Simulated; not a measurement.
Species: neutral argon. Configuration: [Ar].

All-electron calculation, non-relativistic Kohn-Sham, PBE, spin-polarised, spherical densities, point nucleus. Program: a radial shooting solver on a logarithmic mesh with Libxc functionals.

Energy parts (Ry):
| part | energy |
|---|---|
| total | -1054.69226 |
| kinetic | 1053.46649 |
| electron-nucleus | -2510.10921 |
| Hartree | 463.32216 |
| exchange-correlation | -61.37170 |

Orbitals (lengths in bohr, moments of r in powers of bohr; <r^-3> diverges for s and p1/2; r(max) is where P^2 peaks):
orbital  occ.  eigenvalue (Ry)   r(max)  <r^-3>
1s          2        -228.3293  0.05653       -
2s          2        -21.66195   0.3406       -
2p          6        -16.88746   0.2817   124.7
3s          2         -1.76844    1.181       -
3p          6         -0.75602    1.293   9.890

The highest occupied level is 3p at -10.286 eV. Summed over all electrons, <r^2> = 26.23 bohr^2, which gives a Langevin (diamagnetic) susceptibility term of -20.8 x 10^-6 cm^3/mol.

The calculation behind this took 1.7 s of wall time on one thread (processor not recorded).
